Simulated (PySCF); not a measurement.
Ionisation energy of Ra⁸²⁺ by level of theory

Ra⁸²⁺ [He] 2s2 2p2 [2p1/2^2, M_J = 0] → Ra⁸³⁺ [He] 2s2 2p1 [2p1/2^1, M_J = 1/2], as a difference of total energies. Computed with PySCF 2.14 in an uncontracted even-tempered set (16 s from 78 bohr⁻², ratio 2.4; 13 p from 100 bohr⁻², ratio 2.4; 5 d from 330 bohr⁻², ratio 2.6; 4 f from 490 bohr⁻², ratio 2.6), with the two-component X2C-1e Hamiltonian. Correlated levels: nothing frozen; the 22 highest virtual spinors dropped. "Screened" scales the spin-orbit matrix elements by Boettger's factors to mimic the two-electron term; Breit and QED terms are absent.

```json
{"method": "GHF (spin-free)", "ionisation energy (eV)": "25548.7"}
{"method": "GMP2 (spin-free)", "ionisation energy (eV)": "25549.2"}
{"method": "GHF (screened spin-orbit)", "ionisation energy (eV)": "27884.3"}
{"method": "GMP2 (screened spin-orbit)", "ionisation energy (eV)": "27886.5"}
```

Problem. How much does correlation contribute at GMP2 (screened spin-orbit)?

Solution. 27886.5 − (27884.3) = 2.2 eV, measured against GHF (screened spin-orbit).

For this ion Breit and QED terms and the two-electron picture change, all absent here, outweigh the correlation shift from GHF to GMP2.

The spin-free rows relax to the high-spin LS determinant and lack the spin-orbit shift.

The labels give the starting determinants; with spin-orbit coupling the two ends relaxed to ⟨J²⟩ = 0.00, ⟨L²⟩ = 1.33, ⟨S²⟩ = 1.33 and ⟨J²⟩ = 0.75, ⟨L²⟩ = 2.00, ⟨S²⟩ = 0.75.

For comparison: 27830 ± 170 eV (theoretical estimate listed by NIST; NIST Atomic Spectra Database, ionization energies).
